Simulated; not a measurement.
System: C₄H₃O₂, charge -1, multiplicity 1. It need not be the lowest isomer of its formula. Whether it binds its extra electron was not tested at this geometry. 
Geometry from a B3LYP-D3(BJ)/def2-TZVP optimisation:
```xyz
9

O      1.9937     0.0377     0.0450
C      0.6166     0.1259     0.0163
C     -0.2242     1.1874     0.0193
C     -1.6143     0.7032    -0.0214
C     -1.4396    -0.6346    -0.0449
O     -0.0254    -1.0500    -0.0220
H      2.1909    -0.9056     0.0301
H      0.1077     2.2181     0.0477
H     -2.0763    -1.5064    -0.0768
```
Charge -1, spin multiplicity 1.

Basis-set convergence of Hartree-Fock and CCSD(T) correlation energies (hartree) with the program. Correlated levels leave the core frozen unless marked. Spin-orbit coupling is left out. No relativistic terms. This anion needs diffuse functions, which these sets lack.

| basis | functions | E(HF) | E(corr, CCSD(T)) |
|---|---|---|---|
| cc-pVDZ | 99 | -302.84618 | -0.95058 |
| cc-pVTZ | 222 | -302.93778 | -1.17469 |
| cc-pVQZ | 420 | -302.96260 | -1.24788 |
| cc-pV5Z | 711 | … | … |

Question: Fill in the missing entries.

Answer: 
- cc-pV5Z, E(HF): -302.96988
- cc-pV5Z, E(corr, CCSD(T)): -1.27349
